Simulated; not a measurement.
Values are calculated unless marked as measured or tabulated.
Ionisation ladder of praseodymium, from Pr XXXIX to Pr XLV. Each ion is in the ground configuration listed by NIST, and IE = E(next ion) - E(this ion). Level of theory: Dirac Kohn-Sham, BLYP, spin-unpolarised, spherical densities, finite nucleus; open shells are shared between the two j in proportion to 2j + 1; Fermi nuclear charge, rms radius 4.8919 fm (a radial shooting solver on a logarithmic mesh with Libxc functionals).

species   configuration  E (hartree)  IE, Delta-SCF (eV)  <r> HOMO (bohr)  IE, NIST (eV)    kind  error (eV)
Pr XXXIX       [Ar] 3d3   -8129.1586              2716.4            0.224           2729  theory       -12.6
Pr XL          [Ar] 3d2   -8029.3327              2820.4            0.222           2838  theory       -17.6
Pr XLI         [Ar] 3d1   -7925.6840              2925.8            0.220           2941  theory       -15.2
Pr XLII            [Ar]   -7818.1635              3274.2            0.247           3227  theory       +47.2
Pr XLIII   [Ne] 3s2 3p5   -7697.8387              3369.1            0.246           3319  theory       +50.1
Pr XLIV    [Ne] 3s2 3p4   -7574.0262              3464.6            0.244           3419  theory       +45.6
Pr XLV     [Ne] 3s2 3p3   -7446.7049              3560.5            0.242           3512  theory       +48.5

Reference values: NIST Atomic Spectra Database (exp. = measured, semi-emp. = semi-empirical, theory = theoretical value adopted there). The ionisation energy per charge of the ion left behind rises most, in proportion, at Pr XLII ([Ar]), from 71.361 to 77.957 eV. Spin polarisation and multiplet splitting are left out, so open shells lie too high by an amount that depends on their filling. Sharing an open shell by 2j + 1 raises it above the true ground level by a part of the spin-orbit splitting, which enters the differences from NIST.

Beside tabulated values, note that spin-unpolarised runs miss the spin-polarisation part of the exchange energy of open shells.

Time and hardware: 8 timed runs behind this needed 0.04 to 3.4 s of wall time each (median 0.05 s), on one thread (processor not recorded).
